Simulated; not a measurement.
Species: Bh4+. Configuration: [Rn] 5f14 6d3 (the NIST ground configuration).

All-electron calculation, scalar-relativistic Kohn-Sham, HCTH/407, spin-polarised, spherical densities, point nucleus; open shells are filled with parallel spins first (spin-orbit coupling, left out, can overturn this in heavy ions). Program: a radial shooting solver on a logarithmic mesh with Libxc functionals.

Energy parts (hartree):
part                        energy
total                  -41584.9334
kinetic                 53659.2602
electron-nucleus      -109468.0958
Hartree                 14868.8829
exchange-correlation     -644.9808

Orbitals (lengths in bohr, moments of r in powers of bohr; r(max) is where P^2 peaks; r(90%) holds 90 % of the orbital's charge):
orbital  occ.  eigenvalue (hartree)    r(max)      <r>  r(90%)       <r^4>
1s down     1             -6276.323  0.005887  0.01063  0.0201   8.173e-08
1s up       1             -6276.323  0.005887  0.01063  0.0201   8.173e-08
2s up       1             -1251.618   0.03730  0.04464  0.0704  0.00001028
2s down     1             -1251.615   0.03730  0.04464  0.0704  0.00001028
2p up       3             -965.3688   0.03390  0.04412  0.0725  0.00001160
2p down     3             -965.3654   0.03390  0.04412  0.0725  0.00001160
3s up       1             -332.0716    0.1073   0.1161   0.171   0.0003642
3s down     1             -332.0701    0.1073   0.1161   0.171   0.0003642
3p up       3             -255.2639    0.1147   0.1247   0.187   0.0005115
3p down     3             -255.2624    0.1147   0.1247   0.187   0.0005115
3d up       5             -205.1055   0.09462   0.1145   0.177   0.0004067
3d down     5             -205.1029   0.09462   0.1145   0.177   0.0004067
4s up       1             -93.33818    0.2378   0.2481   0.355    0.006882
4s down     1             -93.33531    0.2378   0.2481   0.355    0.006882
4p up       3             -68.47195    0.2631   0.2756   0.397     0.01075
4p down     3             -68.46924    0.2631   0.2756   0.397     0.01075
4d up       5             -49.35418    0.2656   0.2844   0.419     0.01307
4d down     5             -49.35093    0.2656   0.2844   0.419     0.01307
4f up       7             -30.91081    0.2247   0.2716   0.414     0.01232
4f down     7             -30.90773    0.2247   0.2716   0.414     0.01231
5s up       1             -24.10856    0.4772   0.4947   0.696      0.1040
5s down     1             -24.10144    0.4772   0.4947   0.696      0.1040
5p up       3             -15.96170    0.5426   0.5690   0.806      0.1864
5p down     3             -15.95613    0.5427   0.5691   0.806      0.1864
5d up       5              -9.16340    0.5995   0.6480   0.936      0.3354
5d down     5              -9.15843    0.5996   0.6477   0.936      0.3341
6s up       1              -5.20161    0.9709    1.046    1.48       2.099
6s down     1              -5.16630    0.9683    1.039    1.46       2.041
6p up       3              -3.17536     1.185    1.308    1.87       5.276
6p down     3              -3.10188     1.176    1.301    1.86       5.271
5f up       7              -2.92578    0.6840   0.8250    1.27       1.141
5f down     7              -2.90962    0.6836   0.8191    1.25       1.097
6d up       3              -1.60257     1.559    1.789    2.60       19.76
7s up       0              -1.53758     2.146    2.316    3.26       49.84
6d down     0              -1.53211     1.556    1.838    2.69       21.06
7s down     0              -1.53188     2.318    2.307    3.10       43.14
7p up       0              -1.07020     2.741    3.007    4.28       142.8
7p down     0              -1.04532     2.640    2.595    3.47       70.88

The highest occupied level is 6d up at -43.608 eV. The density falls to 0.001 e/bohr^3 at r = 3.35 bohr. Summed over all electrons, <r^2> = 46.37 bohr^2, which gives a Langevin (diamagnetic) susceptibility term of -36.7 x 10^-6 cm^3/mol. For comparison, the ionisation energy in NIST's Atomic Spectra Database is 49.0 eV (semi-empirical). In exact Kohn-Sham theory the highest level is minus the ionisation energy, but local and semilocal functionals leave it too shallow, through self-interaction and a potential that decays too fast; potentials with the right tail come closer.

Run time: the calculation behind this took 0.38 s (wall time) on one thread (processor not recorded).
